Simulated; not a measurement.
A set of 12 reactions (group exchange), with CCSD(T)/CBS values in kJ/mol:

| reaction | ΔE |
| --- | --- |
| `FB1O[SiH2]1` + `O/C=C(/F)I` → `OB1O[SiH2]1` + `F/C=C(/F)I` | 37.5 |
| `[F][GeH]1[O][SiH2]1` + CH₄ → `[CH3][GeH]1[O][SiH2]1` + H–F | 66.4 |
| `F[BH][AlH2]` + CH₄ → `C[BH][AlH2]` + H–F | 132.2 |
| `B[SiH2]OBF` + `C=N` → `B[SiH2]C=N` + `OBF` | 94.4 |
| `CO[Si](C)(O)Cl` + SiH₄ → `CO[Si](O)([SiH3])Cl` + CH₄ | 13.2 |
| `[InH2][B]1CO1` + BH₃ → `BB1CO1` + `[InH3]` | 9.5 |
| `[SeH][SiH]1BO1` + `C1OCS1` → `[SeH]C1OCS1` + `B1O[SiH2]1` | 102.6 |
| `S=C[SiH2][SnH3]` + `FBF` → `F[B](F)[SnH3]` + `[SiH3]C=S` | 48.5 |
| `O[SiH]([SiH3])[O][AlH2]` + `CCCCN` → `NCC[CH2][AlH2]` + `CO[SiH](O)[SiH3]` | 232.0 |
| `C#[C][SnH2][F]` + `C#C` → `C#[C][SnH2][C]#C` + H–F | 34.5 |
| `OB[Si](F)(F)Cl` + `O[SiH2]F` → `OB[SiH](O)F` + `F[SiH](F)Cl` | 7.6 |
| `S[SiH2][SiH2][GeH3]` + SiH₄ → `[SiH3][SiH2][SiH2][GeH3]` + H₂S | 48.2 |

Calculated with an electronic-structure code (gas phase, PBE0-D4/def2-TZVP geometries, no zero-point term in ΔE). CCSD(T)/CBS is the MP2 limit (def2-TZVPP, def2-QZVPP) plus CCSD(T) − MP2 in def2-TZVPP, frozen cores. This one scheme is used for every species. Double bonds are as drawn, so ΔE can hold a change between cis and trans. Functionals use def2-TZVPP. B3LYP here is the variant with VWN-RPA as its local correlation; programs differ in this. def2 core potentials past Kr. For Ge, I, In, Se, Sn outer-core shells are correlated without core-valence functions, which leaves a few kJ/mol of doubt a bond. Scalar relativity is left out up to krypton. Each species was taken in one conformer, which may not be the lowest.

Give the mean, mean absolute and largest difference (level minus CCSD(T)/CBS, kJ/mol) for: r2SCAN-D4, ωB97X-V, B2PLYP, PBE, r2SCAN, B3LYP, HF/def2-TZVPP, MP2/def2-TZVPP, SCS-MP2/def2-TZVPP, CCSD/def2-TZVPP, MP2/def2-QZVPP, HF/CBS(def2), MP2/CBS(def2), CCSD/CBS(def2). (Estimate.)

The calculation gave: 
```json
{"level": "r2SCAN-D4", "mean": "-0.2", "mean absolute": "6.9", "largest": "-17.0"}
{"level": "ωB97X-V", "mean": "0.4", "mean absolute": "5.4", "largest": "14.0"}
{"level": "B2PLYP", "mean": "2.7", "mean absolute": "4.9", "largest": "16.0"}
{"level": "PBE", "mean": "-5.3", "mean absolute": "10.2", "largest": "-26.5"}
{"level": "r2SCAN", "mean": "0.0", "mean absolute": "7.0", "largest": "-17.1"}
{"level": "B3LYP", "mean": "2.2", "mean absolute": "7.6", "largest": "21.8"}
{"level": "HF/def2-TZVPP", "mean": "9.2", "mean absolute": "12.7", "largest": "26.1"}
{"level": "MP2/def2-TZVPP", "mean": "1.5", "mean absolute": "4.2", "largest": "-13.0"}
{"level": "SCS-MP2/def2-TZVPP", "mean": "2.8", "mean absolute": "5.0", "largest": "8.0"}
{"level": "CCSD/def2-TZVPP", "mean": "0.4", "mean absolute": "3.0", "largest": "5.2"}
{"level": "MP2/def2-QZVPP", "mean": "2.2", "mean absolute": "3.9", "largest": "7.9"}
{"level": "HF/CBS(def2)", "mean": "10.1", "mean absolute": "13.6", "largest": "28.9"}
{"level": "MP2/CBS(def2)", "mean": "2.3", "mean absolute": "4.1", "largest": "8.8"}
{"level": "CCSD/CBS(def2)", "mean": "1.2", "mean absolute": "1.8", "largest": "4.2"}
```

The largest T1 diagnostic in the set is 0.017, for `B1O[SiH2]1` (customary mark 0.02).

CCSD(T)/CBS is a level of theory with its own doubt, and the functionals carry their triple-zeta basis error, so these figures describe this set and don't rank the functionals.

Wall times of runs on species here (2 to 16 atoms): PBE0-D4/def2-TZVPP single point (43 runs), 0.15 to 5.5 s each on 2 to 8 threads, plus one NVIDIA H100 GPU for 2 of the runs; r2SCAN-D4/def2-TZVPP single point (43 runs), 0.45 to 9 s each on 2 to 8 threads, plus one NVIDIA H100 GPU for 2 of the runs; CCSD(T)/def2-QZVPP single point (10 runs), 0.75 to 80 s each on 2 threads; MP2/def2-QZVPP single point (33 runs), 5.5 to 39 s each on 2 to 8 threads, plus one NVIDIA H100 GPU for 2 of the runs; CCSD(T)/def2-TZVPP single point (43 runs), 0.25 s to 18 min each on 2 to 8 threads, plus one NVIDIA H100 GPU for 2 of the runs; PBE0-D4/def2-TZVP vibrational analysis (36 runs), 1.2 s to 4.1 min each on 2 to 8 threads. They ran on various AMD EPYC, Arm Neoverse and Intel Xeon processors (where recorded). Some hosts and some GPUs were shared with other jobs. The program was a development build.
